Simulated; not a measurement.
Spin states of MoS, started linear. Each multiplicity (1, 7) was relaxed separately, from its own PBE0/def2-TZVP with def2 ECPs geometry; that of the singlet:

```xyz
2

Mo     0.0094    -0.0301    -1.0249
S     -0.0094     0.0301     1.0249
```

Charge 0. Energies are electronic, without zero-point terms. Runs at multiplicity 3, 5 are not shown (unconverged, doubtful or too high), so this orders the listed states alone; the ground state of MoS is known to be a quintet, so neither is the ground state. The multiplicity alone is fixed; the spatial state is the one that the search reached.

Results with frozen-core CCSD(T)/def2-TZVP with def2 ECPs (restricted for the singlet, unrestricted otherwise):

```
state    ΔE (kcal/mol)  <S²> of the reference  point group     bonding  Hessian
-------  -------------  ---------------------  -----------  ----------  -------
singlet            4.1                   0.00          C∞v  same bonds  minimum
septet             0.0                  12.05          C∞v  same bonds  minimum
```

- singlet: Bonds (Å): Mo1–S2 2.059.
- septet: Bond lengths (Å): Mo1–S2 2.403.

Frozen orbitals beyond the core potentials: 5. Spin–orbit coupling is left out, which matters for heavy atoms.
singlet: The log notes that the restricted HF determinant, a minimum among restricted ones, is lowered by spin polarisation, as is common in HF with low-lying triplets, stretched bonds or diradicals.
singlet: The septet lies lower and the symmetry allows degenerate orbitals, so this restricted singlet may rest on one determinant of a state that needs two.
singlet: The T1 diagnostic is 0.051, a warning sign for a single-reference method.
